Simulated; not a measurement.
Dispersion coefficients C6 (hartree bohr^6) between ground-configuration atoms and ions, from the Casimir-Polder integral (3/pi) of alpha_A(iw) alpha_B(iw). All-electron calculation, scalar-relativistic Kohn-Sham, exchange-only LDA, spin-polarised, spherical densities, finite nucleus; open shells are filled with parallel spins first (spin-orbit coupling, left out, can overturn this in heavy ions); Fermi nuclear charge, rms radius of each element as measured or else 0.836 A^(1/3) + 0.57 fm. Program: a radial shooting solver on a logarithmic mesh with Libxc functionals. Response by self-consistent Sternheimer equations with the Hartree and adiabatic exchange-only LDA kernel, the relativistic mass of each level held fixed and spin-orbit coupling left out. For heavy and open-shell atoms this level of theory can miss by tens of per cent.

\begin{tabular}{lrrrrrrr}
C6 & C & Md+ & Sg & Fe & Th+ & O & Ba+ \\ \hline
C & 61.78 &  &  &  &  &  &  \\
Md+ & 154.6 & 401.6 &  &  &  &  &  \\
Sg & 231.4 & 593.4 & 882.1 &  &  &  &  \\
Fe & 179.5 & 470.8 & 698.5 & 571.1 &  &  &  \\
Th+ & 269.6 & 699.1 & 1038 & 835.9 & 1233 &  &  \\
O & 34.53 & 85.50 & 127.1 & 94.64 & 145.1 & 20.46 &  \\
Ba+ & 254.1 & 686.4 & 1009 & 842.8 & 1220 & 132.2 & 1289 \\
\end{tabular}

Static polarisabilities (bohr^3): C ([He] 2s2 2p2) 14.87, Md+ ([Rn] 5f13 7s1) 47.33, Sg ([Rn] 5f14 6d4 7s2) 67.46, Fe ([Ar] 3d6 4s2) 64.00, Th+ ([Rn] 6d1 7s2) 85.97, O ([He] 2s2 2p4) 6.695, Ba+ ([Xe] 6s1) 120.8. The combination rule 2 Ca Cb / ((alpha_b/alpha_a) Ca + (alpha_a/alpha_b) Cb) gives 836.3 for Ba+-Fe, against 842.8 from the integral.

Time and hardware: 7 timed runs behind this needed 0.39 to 5.1 s of wall time each (median 3.5 s), on one thread (processor not recorded).
